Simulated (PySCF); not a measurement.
# Heavy-atom effects in SMILES [F][Cd][F], CdF2

Bonds: Cd1-F2 1.917 Å, Cd1-F3 1.917 Å.

Calculated values (PySCF 2.14.0): GIAO shieldings, PBE0/pcJ-1 (dyall-v2z on Cd), gas phase, finite nuclei, structure from PBE0-D3(BJ)/def2-SVP.

Equivalent atoms are averaged.

Isotropic shieldings, without relativity:
```
atoms  σ (ppm)
  Cd1     3840
F2/F3    443.1
```

(1) Give the shieldings of the two-component calculation and the changes.

(2) How much does spin–orbit coupling lower the total energy, and what happens to the HOMO–LUMO gap?

## Answers

(1) 
```tsv
atoms	place against the nearest atom past Zn	scalar change	spin change	σ, full (ppm)
Cd1	itself	+55	+807	4703
F2/F3	bonded	-18.4	+2.4	427.0
```

Scalar change: spin-free X2C less non-relativistic. Spin change: spin–orbit X2C less spin-free X2C; at a heavy nucleus it also holds the spin-dependent field terms, which shield all compounds of the element alike (a few ppm at F already).

(2) With screened-nuclear spin–orbit coupling the energy falls by 17.3 eV, nearly all of it in the cores of the heavy atoms; the gap goes from 7.66 to 7.64 eV.

Timing: 3 timed runs behind this (PBE0/pcJ-1 Cd:dyall-v2z NMR shielding; inputs of 3 atoms) took 13 to 44 s of wall time each, on one thread of Intel Xeon Platinum 8488C. The hosts were shared with other jobs, which can slow a run.
